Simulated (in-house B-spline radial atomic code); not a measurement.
Whole-atom quantities along the 113-electron series, configuration [Rn] 5f14 6d10 7s2 7p1. Breit and QED terms are first order and not part of the total energy; the density at the nucleus is averaged over the nuclear charge. Computed with an all-electron radial atomic-structure program (B-spline basis): Dirac-Hartree-Fock, average of the configuration, finite nuclei.

For ions that NIST doesn't list, the configuration is carried over from the isoelectronic series.

```json
{"ion": "Fl+", "Z": "114", "E/Z² (Eh)": "-3.8255", "Σ<r²> (bohr²)": "74.761", "n(0)/Z³ (bohr⁻³)": "23.289", "Lamb diamagnetic shielding (ppm)": "21658.3", "repulsion over attraction": "0.12146", "Breit energy (eV)": "2256.94", "vacuum polarisation (eV)": "-904.01", "Dirac less non-relativistic energy (Eh)": "-7024.21"}
{"ion": "Mc2+", "Z": "115", "E/Z² (Eh)": "-3.8524", "Σ<r²> (bohr²)": "66.519", "n(0)/Z³ (bohr⁻³)": "24.845", "Lamb diamagnetic shielding (ppm)": "22116.1", "repulsion over attraction": "0.12008", "Breit energy (eV)": "2339.74", "vacuum polarisation (eV)": "-968.32", "Dirac less non-relativistic energy (Eh)": "-7364.1"}
{"ion": "Lv3+", "Z": "116", "E/Z² (Eh)": "-3.8796", "Σ<r²> (bohr²)": "60.496", "n(0)/Z³ (bohr⁻³)": "26.44", "Lamb diamagnetic shielding (ppm)": "22586.8", "repulsion over attraction": "0.11867", "Breit energy (eV)": "2425.5", "vacuum polarisation (eV)": "-1037.09", "Dirac less non-relativistic energy (Eh)": "-7719.15"}
{"ion": "Ts4+", "Z": "117", "E/Z² (Eh)": "-3.9074", "Σ<r²> (bohr²)": "55.705", "n(0)/Z³ (bohr⁻³)": "28.218", "Lamb diamagnetic shielding (ppm)": "23073.6", "repulsion over attraction": "0.11722", "Breit energy (eV)": "2514.54", "vacuum polarisation (eV)": "-1111.73", "Dirac less non-relativistic energy (Eh)": "-8091.54"}
{"ion": "Og5+", "Z": "118", "E/Z² (Eh)": "-3.9357", "Σ<r²> (bohr²)": "51.724", "n(0)/Z³ (bohr⁻³)": "30.138", "Lamb diamagnetic shielding (ppm)": "23577", "repulsion over attraction": "0.11572", "Breit energy (eV)": "2606.98", "vacuum polarisation (eV)": "-1192.36", "Dirac less non-relativistic energy (Eh)": "-8481.64"}
```

Q: With what power of Z does the column «Breit energy (eV)» change over this range?

A: A fit of the logarithm of its size against log Z from Z = 114 to 118 has slope 4.18.

Run times: 10 timed runs behind this needed 0.12 to 2.5 s of wall time each (median 1 s), on one thread (processor not recorded).
